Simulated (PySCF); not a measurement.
# Correlation energy of Rn²⁺ (radon, charge +2)

[Xe] 4f14 5d10 6s2 6p4, high-spin 3P determinant. All numbers are calculated (PySCF 2.14, a scalar-relativistic core potential, in def2-TZVPPD with the def2 core potential (60 electrons)). Frozen: 5s2 5p6 5d10; 6 electrons correlated.

```csv
level,correlation energy (mhartree)
CCSD,-91.90
(T),-1.97
CCSD(T),-93.87
```

Diagnostics: T1 = 0.0053, D1 = 0.0147, largest double amplitude 0.028.

Task: Is a single reference adequate?

Result: Yes, within this model without spin-orbit coupling: T1 lies below 0.03 and no double amplitude reaches 0.07.

Spin-orbit coupling is strong in this species, so the high-spin LS determinant is a model state.
